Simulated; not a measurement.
Consider the redistribution: `C[O][Al]([SH])[Br]` + `C=C[SiH](F)F` → `[F][Al]([SH])[Br]` + `C=C[SiH](F)OC`.

Computed with an electronic-structure code on PBE0-D4/def2-TZVP structures; ΔE is electronic, products minus reactants. CBS: MP2 limit from def2 TZ/QZ plus the TZ coupled-cluster correction, frozen cores. For Br outer-core shells are correlated without core-valence functions, which leaves a few kJ/mol of doubt a bond. Scalar relativity is left out up to krypton. Each species was taken in one conformer, which may not be the lowest.

```json
{"species": "`C[O][Al]([SH])[Br]`", "CCSD(T)/CBS(def2) energy (Eh)": "-3328.90419"}
{"species": "`C=C[SiH](F)F`", "CCSD(T)/CBS(def2) energy (Eh)": "-567.29655"}
{"species": "`[F][Al]([SH])[Br]`", "CCSD(T)/CBS(def2) energy (Eh)": "-3313.69907"}
{"species": "`C=C[SiH](F)OC`", "CCSD(T)/CBS(def2) energy (Eh)": "-582.50358"}
```

(1) Work out ΔE.

Largest T1 diagnostic among the species: 0.012.

## Answers

(1) ΔE = (-3313.69907) + (-582.50358) − (-3328.90419) − (-567.29655) = -0.00191 Eh = -1.2 kcal/mol.

In def2-TZVPP, CCSD(T) changes the Hartree–Fock value by −1.2 kcal/mol (the triples alone add −0.2 kcal/mol) and MP2 changes it by −1.3 kcal/mol.

Wall-clock times of runs on species here: PBE0-D4/def2-TZVP vibrational analysis (2 runs), 2.3 to 3.5 min each. They ran on 2 to 4 threads (processor not recorded). Development build of the program.
